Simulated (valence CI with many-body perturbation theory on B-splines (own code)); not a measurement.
At¹²⁺: one-electron terms

Method: configuration interaction combined with many-body perturbation theory (CI+MBPT): five valence electrons over a frozen Dirac-Fock core [Xe] 4f14, a basis of 7 s, 7 p, 8 d, 6 f, 4 g, 1 h functions for each j, with the one-electron correlation potential Σ1 (screened to all orders), the two-electron term Σ2, the three-electron term Σ3, Breit, model QED; selected single and double excitations, second order for the rest, scaled by the run's own slope (own B-spline code, finite nucleus).

No measured levels were compared; by estimate terms of the open shell hold to 2 to 4 % of their energy, and close levels can change places. Among the levels kept, up to 540 cm⁻¹ of a level comes from second order outside the variational space, and about a tenth of that is noise between levels of different J, which matters for small intervals. The list stops below the first excitations out of the core. Only levels of the ground parity were solved; by the run's estimate the other parity begins above the list, which can be wrong where configurations are misplaced.

These are the spectroscopic orbitals of the CI (the correlating ones are not listed), shaped by the core and the other valence electrons. h is the expectation value of the core's Dirac-Fock operator, without the valence repulsion; Σ1 is computed up to l = 3 at one energy for each symmetry, that of its lowest orbital but kept below the first core excitation, so for empty shells it is not the orbital's own correlation shift; Breit and QED include the response of the core.

| Orbital | h (hartree) | Σ1 (cm⁻¹) | Breit (cm⁻¹) | QED (cm⁻¹) | ⟨r⟩ (bohr) |
| --- | --- | --- | --- | --- | --- |
| 6s1/2 | -9.3907 | -11777 | 891 | 860 | 1.514 |
| 7s1/2 | -5.8312 | -4042 | 429 | 406 | 2.471 |
| 8s1/2 | -3.9914 | -1981 | 236 | 225 | 3.656 |
| 6p1/2 | -8.595 | -9768 | 1320 | 31.0 | 1.615 |
| 7p1/2 | -5.4278 | -3696 | 660 | 16.0 | 2.616 |
| 8p1/2 | -3.7575 | -1888 | 371 | 9.3 | 3.847 |
| 6p3/2 | -8.1314 | -7586 | 622 | 84.8 | 1.719 |
| 7p3/2 | -5.1973 | -3061 | 324 | 44.4 | 2.739 |
| 8p3/2 | -3.6247 | -1605 | 213 | 25.9 | 3.994 |
| 5d3/2 | -12.235 | -16288 | 1149 | -281 | 0.9850 |
| 6d3/2 | -6.885 | -5128 | 426 | -67.4 | 1.934 |
| 7d3/2 | -4.5414 | -2398 | 222 | -33.2 | 3.060 |
| 5d5/2 | -12.021 | -15197 | 468 | -174 | 1.007 |
| 6d5/2 | -6.7981 | -5027 | 216 | -35.3 | 1.962 |
| 7d5/2 | -4.4957 | -2376 | 119 | -16.9 | 3.094 |
| 5f5/2 | -8.5191 | -19588 | -125 | -131 | 1.304 |
| 6f5/2 | -5.335 | -5814 | -24.4 | -52.5 | 2.401 |
| 5f7/2 | -8.4828 | -17813 | -305 | -109 | 1.313 |
| 6f7/2 | -5.3154 | -5418 | -107 | -42.5 | 2.412 |
| 5g7/2 | -5.7594 |  | -67.4 | -17.2 | 1.921 |
| 5g9/2 | -5.7619 |  | -77.2 | -16.0 | 1.919 |

Among the shells of the start configuration 5d5, Σ1 is largest in size for 5d3/2, where it is 0.61 % of h.

Lowest root of each symmetry, sizes in configuration state functions:

```
   J  Parity  Roots  Reference  Variational  Second order  Change by selected CI (cm⁻¹)  Change by second order (cm⁻¹)
 1/2    even      7         13        33781       1305869                        -16549                            -53
 3/2    even     10         19        29567       2845272                        -15854                           -158
 5/2    even     13         24        29371       3545291                        -13476                           -194
 7/2    even     10         20        28171       3503276                        -14984                           -325
 9/2    even      7         14        27606       3479406                        -15006                           -320
11/2    even      4          7        27317       3056964                        -14492                           -192
13/2    even      2          3        28112       2065991                        -14280                           -109
```

The calculation behind this needed 11 min (wall time) on one thread of Intel Xeon at 2.3 GHz. The host was shared with other jobs.
